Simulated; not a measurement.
Mo III, 40 electrons, occupied as [Kr] 4d4. Calculated with a radial shooting solver on a logarithmic mesh with Libxc functionals: scalar-relativistic Kohn-Sham, PBE, spin-polarised, spherical densities, point nucleus; open shells are filled with parallel spins first (spin-orbit coupling, left out, can overturn this in heavy ions).

Normalised radial functions P(r) = r R(r), r in bohr:

```
   r/bohr * 3d down, o 4p up (the largest magnitude, 1.56, reaches the edge; | marks zero, & curves that meet)
 0.001191                             &
 0.001364                             &
 0.001563                             &
 0.001791                             &
 0.002052                             &
 0.002351                             &
 0.002693                             &
 0.003086                             &
 0.003507                             &
 0.004018                             &
 0.004603                             &
 0.005274                             &
 0.006042                             &
 0.006922                             &
 0.007931                             &
 0.009086                             &
  0.01041                             *o
  0.01193                             *o
  0.01366                             *o
  0.01565                             *o
  0.01793                             *o
  0.02055                             * o
  0.02354                             * o
  0.02697                             * o
  0.03065                             |* o
  0.03512                             |* o
  0.04024                             |*  o
   0.0461                             | * o
  0.05281                             | *  o
  0.06051                             |  * o
  0.06932                             |   * o
  0.07942                             |    *o
  0.09099                             |     o*
   0.1042                             |    o   *
   0.1194                             |   o      *
   0.1368                             | o           *
   0.1568                             o                *
   0.1796                           o |                  *
   0.2058                         o   |                     *
   0.2357                      o      |                       *
   0.2679                     o       |                         *
    0.307                    o        |                          *
   0.3517                    o        |                          *
   0.4029                      o      |                         *
   0.4616                         o   |                      *
   0.5289                             o                   *
   0.6059                             |    o           *
   0.6942                             |         o  *
   0.7953                             |        *    o
   0.9112                             |     *         o
    1.044                             |   *             o
    1.196                             | *              o
     1.37                             |*             o
     1.57                             |*           o
    1.799                             *         o
    2.061                             *      o
    2.342                             *   o
    2.683                             *  o
    3.074                             *o
    3.522                             *o
    4.035                             &
    4.623                             &
    5.296                             &
    6.068                             &
```

3d down: eigenvalue -239.05 eV, 0 radial nodes, <r> = 0.415 bohr, 90 % of the charge inside 0.664 bohr. 4p up: eigenvalue -57.759 eV, 2 radial nodes at r = 0.160, 0.524 bohr, <r> = 1.23 bohr, 90 % of the charge inside 1.82 bohr.

Run time: the calculation behind this took 0.27 s (wall time) on one thread (processor not recorded).
